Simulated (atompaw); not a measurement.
## Cutoff test, neptunium (Np), PAW (atompaw)

- Element: neptunium
- Generator: atompaw 4.2.0.5
- Type: PAW
- Functional: PBE
- Relativity: scalar-relativistic
- Frozen core: [Xe] 4f14 5d10
- Valence charge: 15
- Reference configuration: 5f4 6s2 6p6 6d1 7s1 7p0 (charge +1)
- Partial waves: 6s (bound): rc 1.60 bohr; 7s (bound): rc 3.00 bohr; 6p (bound): rc 2.75 bohr; 7p (bound, empty): rc 3.00 bohr; 6d (bound): rc 3.00 bohr; 6d channel at -0.15 Ry: rc 3.00 bohr; 5f (bound): rc 2.00 bohr; 5f channel at 1.75 Ry: rc 3.00 bohr
- Local potential: bessel scheme, radius 2.30 bohr
- Core correction: smooth core density matched at 1.50 bohr
- Augmentation charge: sinc compensation charge, radius 2.45 bohr; PAW radius 3.00 bohr; waves and projectors: custom polynom2 7 10 vanderbiltortho

The pseudo-atom Hamiltonian at the reference potential is diagonalised in spherical Bessel functions j_l(qr) that vanish at 20 bohr, with q² up to the cutoff. All-electron valence levels (Ry): 6s -4.1258, 7s -0.6942, 6p -2.2172, 7p -0.3952, 6d -0.5803, 5f -0.7656.

How do the lowest levels (Ry) of each channel move with the cutoff, and are there ghosts?

| cutoff (Ry) | s #1 | s #2 | p #1 | p #2 | p #3 | d #1 | d #2 | f #1 | f #2 | Σ f·Δε (mRy) |
| --- | --- | --- | --- | --- | --- | --- | --- | --- | --- | --- |
| 8 | -4.0480 | -0.6938 | -2.1744 | -0.3931 | -0.1277 | -0.5670 | -0.1482 | -0.0846 | 0.0086 | 3150.5 |
| 15 | -4.1067 | -0.6941 | -2.2109 | -0.3948 | -0.1280 | -0.5783 | -0.1500 | -0.4526 | -0.0779 | 1330.2 |
| 25 | -4.1255 | -0.6942 | -2.2159 | -0.3951 | -0.1281 | -0.5799 | -0.1503 | -0.7638 | -0.0804 | 16.1 |
| 40 | -4.1258 | -0.6942 | -2.2168 | -0.3952 | -0.1281 | -0.5802 | -0.1503 | -0.7647 | -0.0804 | 5.9 |
| 55 | -4.1258 | -0.6942 | -2.2171 | -0.3952 | -0.1281 | -0.5803 | -0.1503 | -0.7648 | -0.0804 | 3.9 |
| 80 | -4.1258 | -0.6942 | -2.2171 | -0.3952 | -0.1281 | -0.5803 | -0.1504 | -0.7652 | -0.0804 | 2.1 |
| 110 | -4.1258 | -0.6942 | -2.2172 | -0.3952 | -0.1281 | -0.5803 | -0.1504 | -0.7654 | -0.0804 | 1.1 |
| 160 | -4.1258 | -0.6942 | -2.2172 | -0.3952 | -0.1281 | -0.5803 | -0.1504 | -0.7655 | -0.0804 | 0.3 |
| 400 | -4.1258 | -0.6942 | -2.2172 | -0.3952 | -0.1281 | -0.5803 | -0.1504 | -0.7656 | -0.0804 | 0.0 |

Result: no extra level below or beside the all-electron valence levels (s, p, d, f tested); 10 mRy is reached at 35 Ry and 1 mRy at 120 Ry.

Timing: the atompaw run behind this took 7 s on one thread (processor not recorded).
